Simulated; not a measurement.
Values are calculated unless marked as measured or tabulated.
Task: All-electron atom: Po3+ in [Hg] 6p1. Level of theory: scalar-relativistic Kohn-Sham, RPBE, spin-polarised, spherical densities, finite nucleus; open shells are filled with parallel spins first (spin-orbit coupling, left out, can overturn this in heavy ions); Fermi nuclear charge, rms radius 5.5628 fm (a radial shooting solver on a logarithmic mesh with Libxc functionals). Some entries of the table are withheld. Estimate them.

orbital,occ.,eigenvalue (hartree),r(max) (bohr),<r> (bohr)
1s up,1,-3426.615,0.009480,0.01554
1s down,1,-3426.614,0.009480,0.01554
2s up,1,-619.3921,0.05525,0.06539
2s down,1,-619.3918,0.05525,0.06539
2p up,3,-528.6950,0.04622,0.05968
2p down,3,-528.6945,0.04622,0.05968
3s up,1,-151.1483,0.1558,0.1687
3s down,1,-151.1478,0.1558,0.1687
3p up,3,-125.3126,0.1565,0.1711
3p down,3,-125.3121,0.1565,0.1711
3d up,5,-99.71721,0.1275,0.1551
3d down,5,-99.71674,0.1275,0.1551
4s up,1,-35.97759,0.3496,0.3701
4s down,1,-35.97683,0.3496,0.3701
4p up,3,-27.51032,0.3697,0.3953
4p down,3,-27.50950,0.3697,0.3953
4d up,5,-17.94032,0.3748,0.4142
4d down,5,-17.93938,0.3748,0.4142
4f up,7,-7.43532,0.3347,0.4289
4f down,7,-7.43425,0.3347,0.4289
5s up,1,-7.37976,0.7532,0.8095
5s down,1,-7.37759,0.7533,0.8096
5p up,3,-4.97069,0.8395,0.9204
5p down,3,-4.96855,0.8396,0.9200
5d up,5,-2.28365,0.9964,1.165
5d down,5,-2.27689,0.9958,1.160
6s up,1,-1.61344,1.746,1.930
6s down,1,-1.58001,1.734,1.925
6p up,1,(1),2.112,2.364
6p down,0,(2),2.108,2.377
7s up,0,-0.62840,3.951,4.092
6d up,0,-0.61590,(3),3.430
6d down,0,-0.58878,(4),3.430
5f up,0,-0.45406,2.607,3.220

Result: 
(1) 6p up eigenvalue (hartree): -1.11410
(2) 6p down eigenvalue (hartree): -1.07839
(3) 6d up r(max) (bohr): 3.056
(4) 6d down r(max) (bohr): 3.102

Cost: the run behind this took 0.32 s of wall time on one thread (processor not recorded).
